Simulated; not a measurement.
`B[SiH](N)F` + HBr → `B[SiH](F)Br` + NH₃ at 298.15 K and 1 bar (ligand exchange at the Si–N bond).

Computed with an electronic-structure code on PBE0-D4/def2-TZVP structures; ΔE is electronic, products minus reactants. CCSD(T)/CBS is the MP2 limit (def2-TZVPP, def2-QZVPP) plus CCSD(T) − MP2 in def2-TZVPP, frozen cores. This one scheme is used for every species. For Br outer-core shells are correlated without core-valence functions, which leaves a few kJ/mol of doubt a bond. Scalar relativity is left out up to krypton. Each species was taken in one conformer, which may not be the lowest. Close contacts that the SMILES don't draw, and that count in the energies: Br···B 2.66 Å in `B[SiH](F)Br`.

| species | CCSD(T)/CBS energy (Eh) | H − E (kJ/mol) | S (J/(mol·K)) |
| --- | --- | --- | --- |
| `B[SiH](N)F` | -471.43743 | 172.1 | 322.7 |
| HBr | -2573.91920 | 24.6 | 198.6 |
| `B[SiH](F)Br` | -2988.86057 | 105.8 | 334.2 |
| NH₃ | -56.50880 | 100.5 | 192.4 |

H − E and S are ideal-gas, rigid-rotor, harmonic terms from PBE0-D4/def2-TZVP, for one conformer and one mirror image of each species. 1 Eh = 2625.50 kJ/mol, R = 8.31446 J/(mol·K).

By hand: ΔE, ΔH, ΔS and ΔG.

ΔE = (-2988.86057) + (-56.50880) − (-471.43743) − (-2573.91920) = -0.01274 Eh = -33.4 kJ/mol. Δ(H − E) = 105.8 + 100.5 − 172.1 − 24.6 = 9.6, so ΔH = -23.8 kJ/mol. ΔS = 334.2 + 192.4 − 322.7 − 198.6 = 5.3 J/(mol·K). ΔG = -23.8 − 298.15 × (5.3)/1000 = -25.4 kJ/mol.

By hand: the equilibrium constant, and the temperature at which ΔG would vanish if ΔH and ΔS stayed fixed.

log₁₀ K = −ΔG/(RT ln 10) = 4.4. ΔH and −TΔS have one sign here, so there is no such temperature. One of them is within its doubt of zero, so this could turn.

The number of gas molecules stays the same, so ΔS is small and ΔH decides. A doubt of 5 kJ/mol in ΔE shifts log₁₀ K by 0.9 here. Other conformers and mirror images would add mixing entropy, several J/(mol·K) or more a flexible species. Modes under 60 cm⁻¹, often nearly free rotors, make the harmonic entropy too high. These are equilibria of isolated gas molecules and say nothing of rates. Largest T1 diagnostic: 0.012 (customary marks: 0.02 for closed shells, 0.045 for open ones).

Wall-clock times of runs on species here (2 to 9 atoms): PBE0-D4/def2-TZVPP single point (4 runs), 0.46 to 4.2 s each; CCSD(T)/def2-QZVPP single point (2 runs), 6.5 to 10 s each; MP2/def2-QZVPP single point (2 runs), 16 to 23 s each; PBE0-D4/def2-TZVP relaxation (4 runs), 2.4 to 49 s each; CCSD(T)/def2-TZVPP single point (4 runs), 0.89 s to 1.9 min each; PBE0-D4/def2-TZVP vibrational analysis (4 runs), 3.5 s to 2.3 min each. They ran on 2 threads of various AMD EPYC, Arm Neoverse and Intel Xeon processors. The hosts were shared with other jobs. The program was a development build.
